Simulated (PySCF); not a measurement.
Level of theory: delta-SCF UKS SCAN, pcX-2 on the ionised atom, pcseg-1 elsewhere, spin-free X2C (PySCF). Geometries: PBE0-D3(BJ)/def2-SVP; isolated species, one conformer each. Values against the vacuum level.

Question: Rank by computed C 1s binding energy, lowest first.
A. C2 in `[CH2:1]=[CH:2][O:3][CH2:4][CH3:5]`
B. C6 in `[CH2:1]=[CH:2][P:3]([CH3:4])([CH3:5])([CH3:6])[CH:7]=[CH2:8]`
C. C4 in `[cH:1]1[cH:2][s:3][c:4]([CH:5]2[CH2:6][CH2:7]2)[cH:8]1`
D. C3 in `[CH3:1][P:2]1[CH2:3][CH2:4][CH2:5][CH2:6][CH2:7][CH2:8]1`

Answer: B (288.78 eV), D (290.04 eV), C (290.63 eV), A (292.01 eV).

From the lowest up, the atoms are bonded to: 3 H and P (288.78); C, 2 H and P (290.04); S (aromatic in the SMILES), C (aromatic in the SMILES) and C (290.63); O, C (double bond) and H (292.01).

Timing: 4 timed runs behind this (inputs of 13 to 23 atoms) took 28 s to 2.7 min of wall time each, on one thread of Arm Neoverse V1 or Intel Xeon 6975P-C (where recorded). Some hosts were shared, so the times are rough.
